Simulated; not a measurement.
A geometry optimisation was started from the structure below. F3OSi (intended: SMILES [O][Si](F)(F)F), every atom displaced at random, sigma 0.10 A.

```xyz
5

O      1.6777    -0.2838     0.2416
Si    -0.0198     0.2446    -0.1121
F     -0.4759     1.3427    -0.1908
F     -0.6499    -0.3937     1.2656
F     -0.5320    -0.9098    -1.2044
```
Charge 0, spin multiplicity 2.

Method: PBE0/def2-TZVP, unrestricted.

After 9 energy evaluations the energy has fallen by 164.5 kcal/mol and the intended bonds are there. The end point (Cs): minimum.

Final geometry:
Bonds (Å): O1–Si2 1.650, Si2–F3 1.565, Si2–F4 1.565, Si2–F5 1.564; angles (°): O1–Si2–F3 111.6, O1–Si2–F4 111.5, O1–Si2–F5 105.6, F3–Si2–F4 107.3, F3–Si2–F5 110.4, F4–Si2–F5 110.4.

At the end point <S²> = 0.75. Bonds are judged by distance (1.2 times the sum of covalent radii, 1.32 for bridging hydrogen, 1.5 where pieces are held stiffly; atoms across a flat four-ring of two O, N, S or halogen bridges, and doubly bridged s-block atoms, are not joined).
